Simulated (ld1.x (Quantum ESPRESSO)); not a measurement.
**Varying the PAW potential for Pu**

Base potential:

| Item | Value |
| --- | --- |
| Element | plutonium (Pu) |
| Generator | ld1.x (Quantum ESPRESSO) 7.5 |
| Type | PAW |
| Functional | PBEsol |
| Relativity | scalar-relativistic |
| Frozen core | [Xe] 4f14 5d10 |
| Valence charge | 16 |
| Reference configuration | 5f5 6s2 6p6 6d0 7s0 7p0 (charge +3) |
| Partial waves | 6s (bound): rcut 1.85, rcutus 2.35 bohr; 7s (bound, empty): rcut 1.85, rcutus 2.35 bohr; 6p (bound): rcut 2.15, rcutus 2.35 bohr; 7p (bound, empty): rcut 2.15, rcutus 2.35 bohr; 6d (bound, empty): rcut 2.40, rcutus 2.60 bohr; 6d channel at 3.3 Ry: rcut 2.40, rcutus 2.60 bohr; 5f (bound): rcut 1.45, rcutus 1.80 bohr; 5f channel at 0.45 Ry: rcut 1.45, rcutus 1.80 bohr |
| Local potential | all-electron potential smoothed inside 2.00 bohr (lloc = -2) |
| Core correction | Bessel-smoothed model core, default radius (core density twice the valence density) |
| Augmentation charge | BESSEL, radius 1.55 bohr |

All-electron outer shells of the reference configuration (PBEsol, scalar-relativistic, ld1.x):

| shell | level (eV) | outermost node (bohr) | outermost maximum (bohr) |
| --- | --- | --- | --- |
| 5p | -250.67 | 0.39 | 0.67 |
| 5d | -133.51 | 0.41 | 0.76 |
| 6s | -75.46 | 0.75 | 1.29 |
| 6p | -47.77 | 0.85 | 1.54 |
| 5f | -28.37 | 0.42 | 0.98 |
| 6d | -22.72 | 1.02 | 2.10 |
| 7s | -22.44 | 1.64 | 2.95 |
| 7p | -16.14 | 2.01 | 3.69 |

Cutoffs, loose and tight: the cutoffs (Ry, on a coarse ladder) from which the occupation-weighted sum of valence levels, in a spherical-Bessel basis at the reference potential, stays within 10 and 1 mRy of its value at 400 Ry. They do not see the model core or the augmentation charge, which bear on the density cutoff. Test errors are all-electron minus pseudo excitation energies from the reference, over the configurations 5f6 6s2 6p6 6d0 7s2 7p0; 5f6 6s2 6p6 6d0 7s1 7p0; 5f6 6s2 6p6 6d0 7s0 7p0; 5f5 6s2 6p6 6d1 7s1 7p0; 5f6 6s2 6p5 6d0 7s2 7p0; 5f6 6s2 6p6 6d0 7s0 7p1; 5f6 6s2 6p6 6d0.5 7s1.5 7p0. A dash means not determined; rows that change the core or the reference have their own tests. The largest error is taken over the tests solved by every variant that gives reliable tests at all: 5f5 6s2 6p6 6d1 7s1 7p0; 5f6 6s2 6p6 6d0 7s0 7p0; 5f6 6s2 6p6 6d0 7s0 7p1; 5f6 6s2 6p6 6d0 7s1 7p0; 5f6 6s2 6p6 6d0 7s2 7p0; 5f6 6s2 6p6 6d0.5 7s1.5 7p0.

A true bound ghost makes a file unfit for plane-wave use even where its test errors are small: the radial tests pick states by their node count and pass the ghost by. Where a test does run into it, the solver fails or the error is huge.

Cutoffs are not given where the Bessel-basis levels miss the radial ones by over 6 mRy, ghosts where they miss by over 20 mRy; a channel whose overlap is not positive is not tested.

The default core radius of the base comes out at 1.03 bohr.

A file whose overlap is not positive is unfit for use, and its test errors describe a broken file.

```tsv
change	outcome	cutoff, loose	cutoff, tight	bound ghosts	largest test error (meV)
base	generated, overlap not positive	–	–	not determined (overlap not positive)	+36
augmentation BESSEL, radius 1.30 bohr	failed: new_paw_hamiltonian: negative rho	–	–	–	–
all radii but the core radius scaled by about 0.81 (s 1.90, p 1.90, d 2.10, f 1.46 bohr, rcut 1.50/1.74/1.94/1.16); local potential all-electron potential smoothed inside 1.62 bohr (lloc = -2); augmentation BESSEL, radius 1.24 bohr	failed: new_paw_hamiltonian: negative rho	–	–	–	–
waves 6s (bound): rcut 1.85, rcutus 3.38 bohr; 7s (bound): rcut 1.85, rcutus 3.38 bohr	generated, overlap not positive	–	–	not determined (overlap not positive)	test run stopped at test 1 of 7 (negative rho)
waves 6d (bound): rcut 1.92, rcutus 2.04 bohr; 6d channel at 3.3 Ry: rcut 1.92, rcutus 2.04 bohr	generated, overlap not positive	–	–	not determined (overlap not positive)	+35
reference 5f5.5 6s2 6p6 6d0.5 7s2 7p0	generated, overlap not positive	–	–	not determined (overlap not positive)	-43 over the solved tests; test run stopped at test 5 of 7 (negative rho)
core correction Bessel-smoothed model core inside 2.22 bohr	generated, overlap not positive	–	–	not determined (overlap not positive)	-57
waves 5f (bound): rcut 1.45, rcutus 2.46 bohr; 5f channel at 0.45 Ry: rcut 1.45, rcutus 2.46 bohr	generated, overlap not positive	–	–	not determined (overlap not positive)	+48
wave 5f channel at 0.45 Ry: rcut 1.45, rcutus 1.80 bohr becomes 5f channel at 0.3 Ry: rcut 1.45, rcutus 1.80 bohr	generated, overlap not positive	–	–	not determined (overlap not positive)	+34
```

**Question.** What comes out with this change to the base: type TM; waves now 6s (bound): rc 2.35 bohr; 6p (bound): rc 2.35 bohr; 6d (bound): rc 2.60 bohr; 5f (bound): rc 1.80 bohr; local potential all-electron potential smoothed inside 1.90 bohr (lloc = -1)?

**Answer.** outcome: generated; cutoff, loose: 100 Ry; cutoff, tight: 110 Ry; bound ghosts: s; largest test error (meV): +3602.

**Question.** What comes out with this change to the base: local potential all-electron potential smoothed inside 2.50 bohr (lloc = -2)?

**Answer.** outcome: generated; cutoff, loose: 45 Ry; cutoff, tight: 70 Ry; bound ghosts: none; largest test error (meV): -60.

Run times: 11 timed runs behind this (2 unconverged or failed) lasted 0.19 to 8.1 s of wall time each (median 3 s), on one thread (processor not recorded).
